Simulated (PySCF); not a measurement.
# Np: ionisation energy

Np [Rn] 5f4 6d1 7s2 (high-spin determinant) → Np⁺ [Rn] 5f4 6d1 7s1 (high-spin determinant), as a difference of total energies. All numbers are calculated (PySCF 2.14, scalar relativity by spin-free X2C-1e, in cc-pVDZ-X2C). Correlated levels: valence: [Xe] 4f14 5d10 frozen. The calculations carry no spin-orbit coupling.

| method | ionisation energy (eV) |
| --- | --- |
| UHF | 4.977 |
| MP2 (valence) | 6.025 |
| SCS-MP2 (valence) | 6.076 |
| CCSD (valence) | 6.004 |
| CCSD(T) (valence) | 6.134 |

Problem. How much does correlation contribute at CCSD(T) (valence)?

Solution. 6.134 − (4.977) = 1.157 eV, measured against UHF.

A first-order spin-orbit estimate (lowest level to lowest level, LS coupling) adds -0.030 eV.

Errors of the correlated levels include the incompleteness of this basis and the frozen core.

The coupled-cluster amplitudes are large for Np (T1 above 0.03 or a double amplitude above 0.15), so a single reference is strained.

One determinant can mix LS terms or lose the atom's symmetry, so its energy needn't be that of a pure term.

For comparison: 6.266 eV (measured; NIST Atomic Spectra Database, ionization energies).
